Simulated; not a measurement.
Reaction (ligand exchange at the Si–S bond): `CO[SiH2]S[SiH](F)F` + NH₃ → `N[SiH](F)F` + `CO[SiH2]S`

Program: an electronic-structure code. Geometries: PBE0-D4/def2-TZVP. ΔE: electronic, gas phase. CCSD(T)/CBS adds triple-zeta CCSD(T) − MP2 to the extrapolated MP2 energy (def2 sets, frozen cores). This one scheme is used for every species. Functionals use def2-TZVPP. B3LYP here is the variant with VWN-RPA as its local correlation; programs differ in this. Each species was taken in one conformer, which may not be the lowest.

CCSD(T)/CBS gives -2.1 kJ/mol.

(1) Another level gave -15.2 kJ/mol. Which?
A. PBE0-D4/def2-TZVPP
B. B3LYP/def2-TZVPP
C. PBE/def2-TZVPP
D. CCSD/def2-TZVPP

Largest T1 diagnostic among the species: 0.012.

## Answers

(1) B. B3LYP -15.2, PBE -1.8, CCSD/def2-TZVPP -9.4, PBE0-D4 3.3 kJ/mol.

In def2-TZVPP, CCSD(T) changes the Hartree–Fock value by +19.0 kJ/mol (the triples alone add +4.3 kJ/mol) and MP2 changes it by +22.5 kJ/mol. The D4 term adds +13.7 kJ/mol with B3LYP and +7.9 kJ/mol with PBE0; it sums over pairs of atoms, weighted by their polarisabilities, and B3LYP, whose exchange is more repulsive, gets the larger term.

CCSD(T)/CBS has its own doubt, a few kJ/mol and more with outer-core shells, so smaller differences from it don't rank the levels.

Wall-clock times of runs on species here: PBE0-D4/def2-TZVP vibrational analysis (3 runs), 7.5 to 71 s each. They ran on 2 threads of AMD EPYC 7R13, plus one NVIDIA H100 GPU for one of the runs. Shared hosts and GPUs; development build.
